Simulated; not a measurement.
Q: Fm LXII, configuration [Ar] 3d10 4s2 4p5 4d3 5d1 (not the ground configuration). Method: Dirac Kohn-Sham, HCTH/407, spin-unpolarised, spherical densities, point nucleus; open shells fill j = l - 1/2 first; computed with a radial shooting solver on a logarithmic mesh with Libxc functionals.

Spin-orbit splittings of the eigenvalues, e(l+1/2) - e(l-1/2), with zeta = 2 splitting/(2l+1) and mean radii in bohr:

shell  occ.  splitting (eV)  zeta (eV)  <r> j=l-1/2  <r> j=l+1/2
2p        6            5864       3909      0.03946      0.05082
3p        6               ?          ?       0.1193       0.1385
3d       10           276.4      110.6       0.1187       0.1242
4p        5           480.5      320.4       0.2518       0.2800
4d        3           94.55      37.82       0.2664       0.2737
4f        0           30.86      8.817       0.2452       0.2485
5p        0           213.3      142.2       0.4372       0.4746
5d        1           43.19      17.27       0.4673       0.4768
6d        0           23.74      9.497       0.7158       0.7268

Estimate the 3p splitting.

A: 1423 eV (zeta = 948.9 eV).

Time and hardware: the calculation behind this took 0.14 s of wall time on one thread of Arm Neoverse V1. The host was shared with other jobs.
